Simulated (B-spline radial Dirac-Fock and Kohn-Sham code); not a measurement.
Method: multi-electron Dirac-Fock with separately optimised hole states, Breit and Lamb-shift corrections added in first order. Computed with a B-spline atomic structure program. The model has no electron correlation.

Q: An atom or ion in its tabulated ground configuration has these computed binding energies (the last is its least bound level). Which is it?

```
level  binding energy (eV)
    K               8499.7
   L1               1628.8
 L2,3               1505.3
```

A: Co¹⁸⁺: Z = 27 with 9 electrons, [He] 2s2 2p5. The hydrogen-like estimate √(E/Ry) = 25.0 for the K level lies 2.0 below Z; the outermost level, at 1505.3 eV, points to the charge.

Q: An atom or ion in its tabulated ground configuration has these computed binding energies (the last is its least bound level). Which is it?

```
level  binding energy (eV)
   L1              22075.4
   M1               5865.9
   N1               1752.3
   N7                683.0
   O1                615.8
   O3                489.3
 O4,5                379.6
```

A: U¹⁶⁺: Z = 92 with 76 electrons, [Xe] 4f14 5d8.
